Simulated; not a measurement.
Consider the redistribution: `C[SiH](F)Br` + `O=C=[N][SnH2][Cl]` → `C[Si](F)(Cl)Br` + `O=C=[N][SnH3]`.

Computed with an electronic-structure code on PBE0-D4/def2-TZVP structures; ΔE is electronic, products minus reactants. CBS: MP2 limit from def2 TZ/QZ plus the TZ coupled-cluster correction, frozen cores. DFT in def2-TZVPP. B3LYP here is the variant with VWN-RPA as its local correlation; programs differ in this. HSE06 is defined as in plane-wave codes. Elements past krypton have def2 core potentials. For Br, Sn outer-core shells are correlated without core-valence functions, which leaves a few kJ/mol of doubt a bond. Scalar relativity is left out up to krypton. One conformer a species, not always the lowest.

`C[SiH](F)Br`:

Z-matrix (Å, degrees):
```
C
Si 1 1.844
H 1 1.093 2 110.1
H 1 1.092 2 110.3 3 119.8
H 1 1.092 2 110.6 3 -120.2
F 2 1.594 1 109.5 3 60.2
Br 2 2.213 1 110.3 3 178.5
H 2 1.478 1 114.1 3 -60.3
```

`O=C=[N][SnH2][Cl]`:

```xyz
7

O     2.304    1.796    0.678
C     1.229    1.362    0.572
N     0.091    0.976    0.500
Sn   -0.881   -0.623   -0.229
Cl    0.734   -2.033   -1.114
H    -1.612   -1.402    1.085
H    -1.866   -0.075   -1.493
```

`C[Si](F)(Cl)Br`:

Z-matrix (Å, degrees):
```
C
Si 1 1.838
H 1 1.091 2 110.3
H 1 1.092 2 109.9 3 120.0
H 1 1.092 2 110.0 3 -120.0
F 2 1.587 1 110.1 3 179.8
Cl 2 2.035 1 111.4 3 -61.5
Br 2 2.201 1 111.6 3 60.9
```

`O=C=[N][SnH3]`:

```xyz
7

O    -2.247   -1.759    1.056
C    -1.570   -0.871    0.712
N    -0.928    0.086    0.378
Sn    0.879    0.548   -0.404
H     0.546    1.699   -1.606
H     1.780    1.188    0.887
H     1.541   -0.891   -1.024
```

```
             level  ΔE (kJ/mol)  difference from CCSD(T)/CBS
       LDA (SPW92)        -22.7                        -14.8
            PBE-D4        -13.2                         -5.3
         revPBE-D4        -14.8                         -6.9
           BLYP-D4         -9.5                         -1.6
         r2SCAN-D4        -13.2                         -5.3
            B97M-V        -17.7                         -9.8
           PBE0-D4        -13.5                         -5.6
          B3LYP-D4         -9.9                         -2.0
        r2SCANh-D4        -13.5                         -5.6
        r2SCAN0-D4        -13.7                         -5.8
          HSE06-D4        -13.1                         -5.2
          BHLYP-D4         -8.8                         -0.9
      CAM-B3LYP-D4        -11.8                         -3.9
           ωB97X-V        -11.5                         -3.6
            B2PLYP         -8.8                         -0.9
          PBE-QIDH        -13.5                         -5.6
               PBE        -10.9                         -3.0
            revPBE         -7.7                          0.2
              BLYP         -3.9                          4.0
            r2SCAN        -12.8                         -4.9
             B3LYP         -5.9                          2.0
           r2SCAN0        -13.2                         -5.3
             HSE06        -11.3                         -3.4
             BHLYP         -5.8                          2.1
         CAM-B3LYP         -9.9                         -2.0
           LC-ωPBE        -14.6                         -6.7
RPA@PBE/def2-TZVPP        -12.1                         -4.2
      MP2/def2-SVP         -8.9                         -1.0
     CCSD/def2-SVP         -6.8                          1.1
  CCSD(T)/def2-SVP         -7.9                          0.0
     HF/def2-TZVPP          0.7                          8.6
    MP2/def2-TZVPP        -14.7                         -6.8
SCS-MP2/def2-TZVPP        -11.0                         -3.1
   CCSD/def2-TZVPP        -12.3                         -4.4
CCSD(T)/def2-TZVPP        -13.4                         -5.5
     HF/def2-QZVPP          2.0                          9.9
    MP2/def2-QZVPP        -11.0                         -3.1
SCS-MP2/def2-QZVPP         -7.5                          0.4
      HF/CBS(def2)          2.2                         10.1
    CCSD/CBS(def2)         -6.7                          1.2
       CCSD(T)/CBS         -7.9                            0
```

Largest T1 diagnostic among the species: 0.016.

The D4 term adds −4.0 kJ/mol with B3LYP and −1.9 kJ/mol with PBE0; it sums over pairs of atoms, weighted by their polarisabilities, and B3LYP, whose exchange is more repulsive, gets the larger term. In def2-TZVPP, CCSD(T) changes the Hartree–Fock value by −14.1 kJ/mol (the triples alone add −1.1 kJ/mol) and MP2 changes it by −15.3 kJ/mol. Leaving LDA and LC-ωPBE aside and taking each functional with its dispersion term where it has one, the values spread over 8.9 kJ/mol, from B97M-V to BHLYP-D4. LDA lies −11.8 kJ/mol from PBE without D4.

CCSD(T)/CBS has its own doubt, a few kJ/mol and more with outer-core shells, so smaller differences from it don't rank the levels.

Wall-clock times of runs on species here (7 to 8 atoms): revPBE-D4/def2-TZVPP single point (4 runs), 0.65 to 2.3 s each; PBE0-D4/def2-TZVPP single point (4 runs), 1 to 3.9 s each; HSE06-D4/def2-TZVPP single point (2 runs), 1.1 to 4.2 s each; r2SCAN0-D4/def2-TZVPP single point (4 runs), 1.4 to 7 s each; wB97X-V/def2-TZVPP single point (4 runs), 2.1 to 9 s each; PBE0-D4/def2-TZVP vibrational analysis (4 runs), 39 s to 2.5 min each. They ran on 4 threads of Arm Neoverse V2 or Intel Xeon Platinum 8259CL (where recorded). Some hosts were shared with other jobs. The program was a development build.
